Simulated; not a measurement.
(CuOtBu)3 ring (C₁₂H₂₇Cu₃O₃). Charge 0, multiplicity 1. Geometry PBE-D4/def2-SVP.

Cartesian coordinates in Å:
```
Cu 1.252 0.336 0.656
O 0.396 2.044 0.760
C -0.087 2.552 2.014
C 1.133 2.755 2.923
C -0.788 3.885 1.721
C -1.070 1.555 2.646
Cu -0.781 1.174 -0.471
O -1.495 -0.192 -1.604
C -1.676 0.039 -3.012
C -2.819 1.052 -3.161
C -0.381 0.591 -3.626
C -2.043 -1.309 -3.646
Cu 0.064 -1.097 -0.965
O 1.696 -1.399 -0.016
C 1.853 -2.522 0.865
C 3.237 -2.392 1.517
C 1.763 -3.792 0.007
C 0.751 -2.513 1.934
H 1.643 1.781 3.084
H 1.856 3.445 2.444
H 0.849 3.168 3.912
H -1.177 4.357 2.645
H -0.085 4.587 1.231
H -1.640 3.714 1.030
H -1.929 1.385 1.961
H -1.467 1.916 3.617
H -0.571 0.577 2.815
H -3.739 0.665 -2.681
H -3.038 1.273 -4.225
H -2.542 2.003 -2.657
H 0.449 -0.134 -3.477
H -0.098 1.543 -3.128
H -0.482 0.783 -4.714
H -2.217 -1.218 -4.737
H -2.957 -1.719 -3.173
H -1.217 -2.034 -3.483
H 3.446 -3.232 2.209
H 3.291 -1.443 2.091
H 4.025 -2.367 0.739
H 2.533 -3.770 -0.789
H 1.902 -4.710 0.612
H 0.765 -3.842 -0.481
H 0.814 -1.577 2.531
H -0.250 -2.544 1.452
H 0.832 -3.374 2.629
```

The 6-31G sets use Cartesian d functions. B3LYP takes the VWN-RPA correlation. Single mean-field runs in def2-SVP, def2-TZVP are fitted with def2-universal-jkfit.

Question: Estimate the orbital energies around the gap (eV) with B3LYP-D4/6-31G, PBE0-D4/def2-SVP, PBE0-D4/def2-TZVP, r2SCAN0-D4/def2-TZVP, ωB97X-V/def2-TZVP.

Answer: 
```
orbital  B3LYP-D4/6-31G  PBE0-D4/def2-SVP  PBE0-D4/def2-TZVP  r2SCAN0-D4/def2-TZVP  ωB97X-V/def2-TZVP
HOMO−13           -6.38             -7.92              -8.13                 -8.30             -10.60
HOMO−12           -6.37             -7.54              -7.76                 -7.91             -10.31
HOMO−11           -6.20             -7.38              -7.61                 -7.77             -10.17
HOMO−10           -6.15             -7.35              -7.58                 -7.73             -10.15
 HOMO−9           -6.08             -7.28              -7.52                 -7.68             -10.08
 HOMO−8           -5.95             -7.26              -7.51                 -7.66             -10.07
 HOMO−7           -5.94             -7.24              -7.47                 -7.62             -10.03
 HOMO−6           -5.93             -7.23              -7.46                 -7.61             -10.02
 HOMO−5           -5.92             -7.05              -7.24                 -7.39              -9.74
 HOMO−4           -5.74             -6.76              -6.97                 -7.14              -9.43
 HOMO−3           -5.71             -6.66              -6.87                 -7.02              -9.34
 HOMO−2           -5.67             -6.59              -6.78                 -6.94              -9.25
 HOMO−1           -4.85             -5.68              -5.88                 -5.98              -8.27
   HOMO           -4.83             -5.66              -5.86                 -5.96              -8.25
   LUMO           -0.45             -0.28              -0.56                 -0.39               1.32
 LUMO+1            0.03              0.41               0.17                  0.34               1.98
 LUMO+2            0.28              0.41               0.21                  0.41               2.00
 LUMO+3            0.28              0.66               0.25                  0.43               2.05
 LUMO+4            0.42              0.91               0.45                  0.61               2.41
 LUMO+5            1.51              2.10               1.61                  1.96               3.44
```

Wall-clock times with 45 atoms in the input: PBE0-D4/def2-SVP single point, 4.6 s; B3LYP-D4/6-31G single point, 6.5 s; r2SCAN0-D4/def2-TZVP single point, 8.5 s; wB97X-V/def2-TZVP single point, 14 s; PBE0-D4/def2-TZVP single point, 17 s. They ran on one NVIDIA H100 GPU, with 2 threads of AMD EPYC 7R13. Launch command: `dft run in.yaml --threads 2 --pin off --events-out ev --progress --plain --max-ram 32768MiB --backend cuda --devices 0, --max-vram 18GiB`. The times give a sense of scale, and aren't a controlled comparison. The hosts and some GPUs were shared with other jobs. The program was a development build.
